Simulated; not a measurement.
Computed with an electronic-structure code on PBE0-D4/def2-TZVP structures; ΔE is electronic, products minus reactants. CCSD(T)/CBS adds triple-zeta CCSD(T) − MP2 to the extrapolated MP2 energy (def2 sets, frozen cores). This one scheme is used for every species. One conformer a species, not always the lowest.

Consider the formal exchange of groups at a C–Si bond: `BN[SiH2]C` + `C#CCOC` → `C#CC(C)OC` + `BN[SiH3]`.

| species | CCSD(T)/CBS(def2) energy (Eh) |
| --- | --- |
| `BN[SiH2]C` | -411.50828 |
| `C#CCOC` | -230.89724 |
| `C#CC(C)OC` | -270.16621 |
| `BN[SiH3]` | -372.22946 |

Work out ΔE.

ΔE = (-270.16621) + (-372.22946) − (-411.50828) − (-230.89724) = 0.00985 Eh = +25.9 kJ/mol.

Largest T1 diagnostic among the species: 0.012.

The D4 term adds −3.2 kJ/mol with B3LYP and −1.8 kJ/mol with PBE0; it sums over pairs of atoms, weighted by their polarisabilities, and B3LYP, whose exchange is more repulsive, gets the larger term.

B3LYP here is the variant with VWN-RPA as its local correlation; programs differ in this.

Wall times of runs on species here: PBE0-D4/def2-TZVP vibrational analysis (3 runs), 32 s to 3.8 min each. They ran on 2 to 4 threads of Arm Neoverse V1 or Arm Neoverse V2 (where recorded). Some shared hosts; development build.
